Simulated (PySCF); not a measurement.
Compound: C4H8F2S.
Structure used (PBE0-D3(BJ)/def2-SVP), in Å, numbered top down from 1:
```
atom  x, y, z in Å
C1    -1.876   -0.313   -0.019
C2    -0.508    0.337    0.086
S3    -0.296    1.674   -1.158
C4     0.618   -0.671   -0.108
C5     1.989   -0.138    0.225
F6     2.022    0.261    1.521
F7     2.906   -1.122    0.076
H8    -2.015   -0.772   -1.010
H9    -2.679    0.424    0.125
H10   -1.992   -1.096    0.749
H11   -0.383    0.793    1.081
H12   -1.138    2.556   -0.577
H13    0.443   -1.539    0.547
H14    0.631   -1.044   -1.146
H15    2.289    0.720   -0.399
```

Computed with PySCF at wB97X-D/def2-SVPD, non-relativistic, on one gas-phase PBE0-D3(BJ)/def2-SVP geometry that isn't relaxed in the solvent. The solvent is an IEF-PCM continuum (cavity from Bondi-type radii × 1.2), and excitations are vertical TDDFT with non-equilibrium linear response and a frozen core. Only the electrostatic response of the medium enters.

Gas-phase singlets (H = HOMO, L = LUMO):

```csv
state,E (eV),λ (nm),f,leading configurations
S1,5.591,222,0.002,"H→L 68%, H→L+1 20%"
S2,6.430,193,0.036,"H→L+1 72%, H→L 22%"
S3,7.571,164,0.015,H→L+2 89%
S4,7.914,157,0.040,"H→L+4 65%, H→L+3 17%"
S5,8.027,154,0.048,"H→L+3 51%, H→L+7 15%"
```

**Question.** Give the list for dichloromethane (ε = 8.93), n² = 2.03.

**Answer.** 
| state | E (eV) | λ (nm) | f | leading configurations | change by rank (eV) |
| --- | --- | --- | --- | --- | --- |
| S1 | 5.738 | 216 | 0.001 | H→L+1 48%, H→L 38% | +0.147 |
| S2 | 6.480 | 191 | 0.065 | H→L 52%, H→L+1 42% | +0.050 |
| S3 | 7.612 | 163 | 0.019 | H→L+2 80%, H→L+3 10% | +0.041 |
| S4 | 7.867 | 158 | 0.062 | H→L+3 70%, H→L+5 17% | -0.047 |
| S5 | 8.098 | 153 | 0.102 | H→L+6 35%, H→L+4 29% | +0.071 |

**Question.** What are the lowest 5 singlets in water (ε = 78.36)?

**Answer.** 
```json
{"state": "S1", "E (eV)": "5.773", "λ (nm)": "215", "f": "0.001", "leading configurations": "H→L+1 86%", "change by rank (eV)": "+0.182"}
{"state": "S2", "E (eV)": "6.501", "λ (nm)": "191", "f": "0.066", "leading configurations": "H→L 93%", "change by rank (eV)": "+0.071"}
{"state": "S3", "E (eV)": "7.628", "λ (nm)": "163", "f": "0.018", "leading configurations": "H→L+2 76%, H→L+3 15%", "change by rank (eV)": "+0.057"}
{"state": "S4", "E (eV)": "7.867", "λ (nm)": "158", "f": "0.058", "leading configurations": "H→L+3 65%, H→L+5 17%", "change by rank (eV)": "-0.047"}
{"state": "S5", "E (eV)": "8.120", "λ (nm)": "153", "f": "0.102", "leading configurations": "H→L+6 39%, H→L+4 27%", "change by rank (eV)": "+0.093"}
```

**Question.** The ground-state energy changes by -0.239 eV from gas to water. By how much does the total energy of gas-phase S2 change?

**Answer.** E(S2) = E(S0) + excitation energy, so it changes by -0.239 + 0.071 = -0.168 eV: it is lowered less than the ground state, which is what a blue shift means. This is the vertical state, with the slow part of the continuum still set for S0.

**Question.** How do the frontier levels move from gas to water?

**Answer.** 
| orbital | gas (eV) | solvent (eV) | change (eV) | Löwdin shares, gas | Löwdin shares, solvent |
| --- | --- | --- | --- | --- | --- |
| LUMO+2 | 2.58 | 2.78 | +0.20 | S3 58 %, H14 10 %, H15 6 %, C4 5 % | S3 58 %, F7 8 %, H14 7 %, H15 6 % |
| LUMO+1 | 1.98 | 2.10 | +0.12 | S3 74 %, C2 11 %, H12 7 % | S3 59 %, C2 11 %, H12 10 % |
| LUMO | 1.70 | 2.07 | +0.37 | S3 43 %, H12 18 %, C1 7 %, C2 6 % | S3 62 %, H12 10 %, C2 5 %, C1 5 % |
| HOMO | -9.03 | -8.91 | +0.12 | S3 74 %, C2 9 %, H12 6 %, C1 5 % | S3 74 %, C2 9 %, H12 6 %, C1 5 % |
| HOMO-1 | -11.16 | -10.91 | +0.25 | S3 46 %, C2 18 %, C1 7 %, H11 4 % | S3 45 %, C2 18 %, C1 8 %, H11 5 % |
| HOMO-2 | -11.63 | -11.47 | +0.16 | F7 18 %, C5 16 %, C4 15 %, F6 15 % | C5 17 %, C4 16 %, F7 16 %, F6 13 % |
| HOMO-3 | -12.20 | -11.84 | +0.36 | C2 23 %, C4 20 %, C1 14 %, S3 8 % | C2 22 %, C4 19 %, C1 15 %, S3 8 % |

The HOMO–LUMO gap goes from 10.73 to 10.97 eV.

The pairwise dispersion term of wB97X-D wasn't added to the energies; at a given geometry it leaves orbitals and properties as they are.

Run times: 3 timed runs behind this (TDDFT wB97X-D/def2-SVPD; inputs of 15 atoms) took 44 to 60 s of wall time each, on one thread (processor not recorded).
